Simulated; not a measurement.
**Which is lower?**

Two relaxed structures of C₂H₄BCl, singlet (PBE0-D4/def2-TZVP; forces vanish, vibrations not checked).

A:

```xyz
8
angstrom
C 0.5988 0.8402 0.2437
C -0.0466 -0.5162 0.2442
B -0.9942 -1.0310 -0.6174
Cl -2.1489 -1.6909 -1.6483
H 0.2328 1.4669 -0.5709
H 0.4041 1.3714 1.1805
H 1.6850 0.7616 0.1360
H 0.2691 -1.2021 1.0321
```

B:

```
8
angstrom
C -0.0176 0.6547 0.0151
C -0.0224 -0.7365 0.7244
B -0.9152 -0.4643 -0.4667
Cl -2.1004 -1.0254 -1.5745
H 0.8762 0.9214 -0.5422
H -0.4318 1.4925 0.5691
H -0.4398 -0.7779 1.7266
H 0.8683 -1.3490 0.6157
```

Basis: def2-TZVPP; cores frozen in the correlated methods. B3LYP uses VWN-RPA correlation.

(1) Which structure is lower at CCSD(T), and by how much? (Judge from chemistry; the value comes from the calculation.)

T1 diagnostic: at most 0.012.

## Answers

(1) Computed: B, by 33.3 kJ/mol (electronic energy, against the other). By their contacts, A is C₂H₄BCl ([CH3][CH][B][Cl]) and B is C₂H₄BCl ([Cl][B]1[CH2][CH2]1).

All methods give the same order:

```json
{"method": "PBE-D4", "E(B) − E(A) (kJ/mol)": "-39.0"}
{"method": "r2SCAN-D4", "E(B) − E(A) (kJ/mol)": "-41.3"}
{"method": "PBE0-D4", "E(B) − E(A) (kJ/mol)": "-45.9"}
{"method": "B3LYP-D4", "E(B) − E(A) (kJ/mol)": "-29.5"}
{"method": "wB97M-V", "E(B) − E(A) (kJ/mol)": "-41.1"}
{"method": "HF", "E(B) − E(A) (kJ/mol)": "-33.4"}
{"method": "MP2", "E(B) − E(A) (kJ/mol)": "-39.3"}
{"method": "CCSD", "E(B) − E(A) (kJ/mol)": "-35.1"}
{"method": "CCSD(T)", "E(B) − E(A) (kJ/mol)": "-33.3"}
```

Labels in which every atom is bracketed show which atoms are joined, not bond orders.

For scale, one of the runs: CCSD(T)/def2-TZVPP, 191 basis functions, launched by `dft run in.yaml --threads 2 --pin off --events-out ev --progress --plain --max-ram 4352MiB`. Hardware: 2 CPU threads of an Arm Neoverse V1, shared host. Wall time 51 s; peak host memory 2.1 GiB.
